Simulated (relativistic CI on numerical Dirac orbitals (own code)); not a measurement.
## Electric-dipole lines of Fm⁶³⁺

Computed by Dirac-Coulomb-Breit CI, orbitals from a KLI potential per configuration, model QED (radiative potential, 1s self-energy scaled to tabulated hydrogen-like ionisation energies), unscaled Slater integrals (own radial code, finite nucleus).

Configuration list (outside the closed core [Ar] 3d10): 4s²4p⁶4d, 4s²4p⁶4f, 4s²4p⁵4d², 4s²4p⁵4d4f, 4s4p⁶4d², 4s4p⁶4d4f, 4s²4p⁶5s, 4s²4p⁶5p, 4p⁶4d³, 4p⁵4d⁴, 4p⁵4d³4f, 4s4p⁶4f², 4s4p⁵4f³, 4p⁶4f³. Double excitations out of closed p, d and f shells are left out; levels of such configurations are missing from the list, as are those of other unlisted configurations, and high levels can miss mixing partners.

| λ vac (Å) | Lower | Upper | A (s⁻¹) | gf | Branching (%) |
| --- | --- | --- | --- | --- | --- |
| 16.098 | 4s²4p⁶4d ²D3/2 [1] | 4s²4p⁵4d² ²D°3/2 [87] | 2.53e+13 | 3.93e+00 | 99.9 |
| 16.197 | 4s²4p⁶4d ²D5/2 [2] | 4s²4p⁵4d² ²P°3/2 [118] | 1.62e+13 | 2.54e+00 | 100.0 |
| 16.204 | 4s²4p⁶4f ²F°7/2 [24] | 4s²4p⁵4d4f ²G9/2 [154] | 1.12e+13 | 4.41e+00 | 75.7 |
| 16.237 | 4s²4p⁶4f ²F°7/2 [24] | 4s²4p⁵4d4f ²F7/2 [153] | 1.25e+13 | 3.96e+00 | 74.3 |
| 16.251 | 4s²4p⁶4d ²D5/2 [2] | 4s²4p⁵4d² ²F°7/2 [117] | 1.61e+13 | 5.11e+00 | 100.0 |
| 16.255 | 4s²4p⁶4d ²D3/2 [1] | 4s²4p⁵4d² ²P°1/2 [83] | 1.20e+13 | 9.53e-01 | 100.0 |
| 16.311 | 4s²4p⁶4d ²D5/2 [2] | 4s²4p⁵4d² ²D°5/2 [116] | 1.69e+13 | 4.04e+00 | 100.0 |
| 16.894 | 4s²4p⁶4d ²D3/2 [1] | 4s²4p⁵4d² ⁴G°5/2 [65] | 4.33e+12 | 1.11e+00 | 99.9 |
| 18.166 | 4s²4p⁵4d² ⁴F°5/2 [5] | 4s4p⁶4d² ⁴F5/2 [125] | 4.60e+12 | 1.37e+00 | 28.3 |
| 18.192 | 4s²4p⁵4d² ⁴D°3/2 [3] | 4s4p⁶4d² ⁴F3/2 [123] | 6.56e+12 | 1.30e+00 | 37.8 |
| 18.193 | 4s²4p⁵4d² ²H°11/2 [13] | 4s4p⁶4d² ²G9/2 [130] | 8.70e+12 | 4.32e+00 | 55.9 |
| 18.206 | 4s²4p⁵4d² ²G°7/2 [6] | 4s4p⁶4d² ⁴F5/2 [125] | 1.00e+13 | 2.99e+00 | 61.5 |
| 18.271 | 4s²4p⁵4d² ⁴F°7/2 [10] | 4s4p⁶4d² ⁴F5/2 [128] | 6.79e+12 | 2.04e+00 | 41.6 |
| 18.293 | 4s²4p⁵4d² ⁴G°9/2 [9] | 4s4p⁶4d² ⁴F7/2 [127] | 8.74e+12 | 3.51e+00 | 54.7 |
| 18.310 | 4s²4p⁵4d² ⁴G°11/2 [25] | 4s4p⁶4d² ⁴F9/2 [135] | 8.29e+12 | 4.16e+00 | 57.0 |
| 29.565 | 4s²4p⁶4d ²D3/2 [1] | 4s²4p⁶4f ²F°5/2 [23] | 5.01e+12 | 3.94e+00 | 100.0 |
| 30.361 | 4s²4p⁵4d² ⁴F°5/2 [5] | 4s²4p⁵4d4f ⁴G7/2 [45] | 1.78e+12 | 1.96e+00 | 74.4 |
| 30.447 | 4s²4p⁵4d² ⁴D°3/2 [3] | 4s²4p⁵4d4f ⁴F5/2 [43] | 1.49e+12 | 1.24e+00 | 72.8 |
| 30.604 | 4s²4p⁵4d² ²G°7/2 [6] | 4s²4p⁵4d4f ²H9/2 [44] | 2.26e+12 | 3.17e+00 | 97.9 |
| 30.866 | 4s²4p⁵4d² ²G°9/2 [19] | 4s²4p⁵4d4f ²H11/2 [85] | 1.79e+12 | 3.06e+00 | 93.2 |
| 30.984 | 4s²4p⁵4d² ²H°11/2 [13] | 4s²4p⁵4d4f ²I13/2 [74] | 1.95e+12 | 3.92e+00 | 99.1 |
| 31.029 | 4s²4p⁵4d² ⁴G°9/2 [9] | 4s²4p⁵4d4f ⁴H11/2 [69] | 1.26e+12 | 2.18e+00 | 78.0 |
| 31.640 | 4s²4p⁶4d ²D3/2 [1] | 4s²4p⁵4d² ²P°1/2 [22] | 3.61e+12 | 1.08e+00 | 100.0 |
| 31.686 | 4s²4p⁶4d ²D5/2 [2] | 4s²4p⁵4d² ²D°5/2 [33] | 4.20e+12 | 3.79e+00 | 99.9 |
| 31.939 | 4s²4p⁶4d ²D5/2 [2] | 4s²4p⁵4d² ²P°3/2 [32] | 3.11e+12 | 1.90e+00 | 99.9 |
| 32.351 | 4s²4p⁶4d ²D3/2 [1] | 4s²4p⁵4d² ²D°3/2 [21] | 2.96e+12 | 1.86e+00 | 99.8 |
| 32.868 | 4s²4p⁶4d ²D5/2 [2] | 4s²4p⁵4d² ²F°7/2 [31] | 2.29e+12 | 2.97e+00 | 100.0 |
| 33.659 | 4s²4p⁶4f ²F°5/2 [23] | 4s²4p⁵4d4f ²G7/2 [97] | 3.34e+12 | 4.54e+00 | 95.5 |
| 35.761 | 4s²4p⁵4d² ⁴G°11/2 [25] | 4s²4p⁵4d4f ⁴H13/2 [96] | 1.61e+12 | 4.33e+00 | 92.6 |
| 36.207 | 4s²4p⁵4d² ²F°7/2 [31] | 4s²4p⁵4d4f ²G9/2 [108] | 2.11e+12 | 4.15e+00 | 59.4 |

Terms are leading LS components. Brackets give the number of a level in order of energy, since labels repeat. The list gives strong lines, with weight on those to low levels, without lines whose two gauges differ by over a factor of 2.5, among the lowest 200 of 2140 levels, so that lines to higher ones, which can be the strongest, are missing. Levels whose partners in the same complex of configurations lie outside the list can be far off, and so can their lines. Rates are taken at the computed energies, electric ones in the length gauge.

At this charge energies of transitions that change n are usually good to better than 1 %, and those within a shell (Δn = 0) to a few per cent.

LS names give the leading component of a level, which can be under half, so a name can repeat, a term be missing and a line seem to break the LS rules.

The run behind this took 2.4 s (wall time) on one thread of Arm Neoverse N1. The host was shared with other jobs, which can slow a run.
